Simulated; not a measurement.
InEt2Br (C₄H₁₀BrIn) was relaxed with PBE0-D4 (def2-SVP) in these states: charge +1 doublet, neutral singlet. The geometries follow in no particular order.

In the def2 sets In takes a core potential; there is no spin–orbit coupling.

A:

Cartesian coordinates in Å:
```
In 0.3711 -0.5357 0.2372
C -1.7665 0.0025 0.8752
C -2.3999 -1.2141 1.4673
H -2.1950 0.3774 -0.0645
H -1.5356 0.8228 1.5724
H -3.4091 -0.9141 1.8202
H -2.5560 -2.0265 0.7430
H -1.8703 -1.6044 2.3486
C 1.0711 0.9940 -1.3247
C 2.5645 0.9806 -1.3581
H 0.5908 1.9159 -0.9688
H 0.5578 0.5827 -2.2078
H 2.8763 1.6831 -2.1597
H 3.0294 1.3458 -0.4310
H 2.9927 0.0030 -1.6236
Br 1.6788 -2.4132 1.0745
```

B:

```csv
atom,x (Å),y (Å),z (Å)
In1,-0.013,0.027,-0.034
C2,2.140,-0.224,-0.032
C3,2.813,0.144,-1.347
H4,2.352,-1.264,0.264
H5,2.504,0.410,0.796
H6,3.911,0.076,-1.266
H7,2.505,-0.523,-2.167
H8,2.564,1.168,-1.663
C9,-1.769,-0.682,1.020
C10,-2.971,0.247,0.924
H11,-1.475,-0.871,2.066
H12,-1.990,-1.670,0.580
H13,-3.859,-0.198,1.406
H14,-2.785,1.214,1.416
H15,-3.235,0.470,-0.121
Br16,-0.693,1.674,-1.842
```

Q: Judge from the bond lengths which geometry belongs to which state (an estimate).

A: A is the charge +1 doublet (In1–C9 2.296 Å, In1–C2 2.295 Å, In1–Br16 2.436 Å); B is the neutral singlet (In1–C9 2.168 Å, In1–C2 2.168 Å, In1–Br16 2.538 Å).

Timing: of two timed runs behind this (PBE0-D4/def2-SVP relaxation; inputs of 16 atoms), the shorter took 63 s of wall time and the longer 1.7 min, on 2 threads of AMD EPYC 7R13. Launch command: `dft run in.yaml --threads 2 --pin off --events-out ev --progress --plain --max-ram 22528MiB --backend cpu`. The hosts were shared with other jobs. The program was a development build.
